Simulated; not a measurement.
Reactions of `[SiH3]OB1N[SiH2]1`.

Isolated molecules relaxed with PBE0-D4/def2-TZVP; ΔE leaves out vibrations. CCSD(T)/CBS is the MP2 limit (def2-TZVPP, def2-QZVPP) plus CCSD(T) − MP2 in def2-TZVPP, frozen cores. This one scheme is used for every species. Elements past krypton have def2 core potentials. For Se, Sn, Te outer-core shells are correlated without core-valence functions, which leaves a few kJ/mol of doubt a bond. Scalar relativity is left out up to krypton. Each species was taken in one conformer, which may not be the lowest.

Task: Order these by ΔE at CCSD(T)/CBS, lowest first. (An estimate is asked.)
A. `[SiH3]OB1N[SiH2]1` + `FB[SeH]` → `FB([SiH3])[SeH]` + `OB1N[SiH2]1`
B. `[SiH3]OB1N[SiH2]1` + `C[SiH2][SnH3]` → `C[SiH2]B1N[SiH2]1` + `[SiH3][O][SnH3]`
C. `[SiH3]OB1N[SiH2]1` + `C[CH2][AlH][TeH]` → `[TeH]B1N[SiH2]1` + `C[CH2][AlH][O][SiH3]`
D. `[SiH3]OB1N[SiH2]1` + `B[SiH2]O` → `B1N[SiH2]1` + `O[SiH2]BO[SiH3]`
E. `[SiH3]OB1N[SiH2]1` + `C[SeH]` → `C[Se][SiH3]` + `OB1N[SiH2]1`
F. `[SiH3]OB1N[SiH2]1` + H–F → `FB1N[SiH2]1` + `O[SiH3]`
G. `[SiH3]OB1N[SiH2]1` → `OB1N[SiH2]1` + `[SiH2]`
H. `[SiH3]OB1N[SiH2]1` + `[CH3][AlH][CH2]F` → `FCB1N[SiH2]1` + `[CH3][AlH][O][SiH3]`

Result: H (-18.3 kcal/mol), D (-6.5 kcal/mol), F (-0.1 kcal/mol), C (+3.8 kcal/mol), E (+8.6 kcal/mol), B (+24.6 kcal/mol), A (+27.7 kcal/mol), G (+79.6 kcal/mol).

Largest T1 diagnostic: 0.014, for `B1N[SiH2]1`.

Wall times of runs on species here (2 to 14 atoms): CCSD(T)/def2-QZVPP single point (2 runs), 0.75 to 2.1 s each on 2 threads; PBE0-D4/def2-TZVP vibrational analysis (16 runs), 0.9 s to 4 min each on 2 to 4 threads. They ran on various AMD EPYC and Arm Neoverse processors (where recorded). Some hosts were shared, so the times are rough. The program was a development build.
